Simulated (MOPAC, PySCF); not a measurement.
CH₃B₃, SMILES `B1(B=B1)C`, neutral singlet in the gas phase. 

Cartesian coordinates (Å):
SMILES: CB1B=B1
```xyz
7

C     -0.9044     0.0173     0.0037
B      0.6422    -0.0120    -0.0032
B      2.0874     0.6231     0.3278
B      2.0592    -0.7040    -0.3421
H     -1.2758     1.0447    -0.0214
H     -1.2998    -0.4637     0.9018
H     -1.3089    -0.5055    -0.8666
```
Charge 0, multiplicity 1.

All levels are single points at this geometry (PBE0-D3(BJ)/def2-TZVP); Pople sets use spherical d functions. Orbital energies aren't observables, and empty levels follow the basis.

| level | HOMO (eV) | LUMO (eV) | gap (eV) | dipole (D) | vertical IE, Delta-SCF (eV) |
|---|---|---|---|---|---|
| PBE-D3(BJ)/def2-TZVP in PySCF | -6.11 | -4.75 | 1.36 | 1.83 | 9.34 |
| PBE0-D3(BJ)/def2-TZVP in PySCF | -7.11 | -3.86 | 3.25 | 1.64 | 9.29 |
| ωB97X-D3(BJ)/def2-TZVP in PySCF | -9.40 | -1.79 | 7.62 | 1.48 | 9.35 |
| B3LYP/6-31G* in PySCF | -6.55 | -3.63 | 2.92 | 1.53 | 9.13 |
| M06-2X/6-31G* in PySCF | -7.91 | -2.60 | 5.32 | 1.41 | – |
| PBE/6-31G* in PySCF | -5.81 | -4.38 | 1.43 | 1.76 | 9.18 |
| SVWN5/6-31G* in PySCF | -5.90 | -4.52 | 1.39 | 1.79 | 9.38 |
| HF/3-21G in PySCF | -9.03 | -0.10 | 8.94 | 0.72 | – |
| HF/STO-3G in PySCF | -6.46 | 4.28 | 10.74 | 0.46 | – |
| AM1 in MOPAC | -7.53 | -0.30 | 7.23 | 0.70 | – |
| PM3 in MOPAC | -10.28 | -1.00 | 9.28 | 2.04 | – |
| PM6 in MOPAC | -7.72 | -1.51 | 6.21 | 1.00 | – |
| PM7 in MOPAC | -9.17 | -1.48 | 7.70 | 0.43 | – |
